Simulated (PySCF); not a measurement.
## Es⁵³⁺: ionisation energy

Es⁵³⁺ [Kr] 4d10 (1S) → Es⁵⁴⁺ [Kr] 4d9 (2D), as a difference of total energies. Computed with PySCF 2.14 in an uncontracted even-tempered set (18 s from 7.4 bohr⁻², ratio 2.5; 14 p from 9.7 bohr⁻², ratio 2.5; 8 d from 9.7 bohr⁻², ratio 2.5; 4 f from 47 bohr⁻², ratio 2.7; 3 g from 71 bohr⁻², ratio 2.7), with scalar relativity by spin-free X2C-1e. Correlated levels: outer shells: [Ar] 3d10 frozen; virtual orbitals above 40 to 60 times the deepest correlated orbital energy dropped. The calculations carry no spin-orbit coupling.

```tsv
method	ionisation energy (eV)
UHF	3327.4
LDA	3327.0
PBE	3327.0
PBE0	3327.7
r2SCAN	3328.4
MP2 (outer shells)	3327.9
SCS-MP2 (outer shells)	3327.8
```

A first-order spin-orbit estimate (lowest level to lowest level, LS coupling) adds -31.453 eV.

Breit and QED terms and the two-electron picture change are absent.

For comparison: 3294 ± 5 eV (theoretical estimate listed by NIST; NIST Atomic Spectra Database, ionization energies).
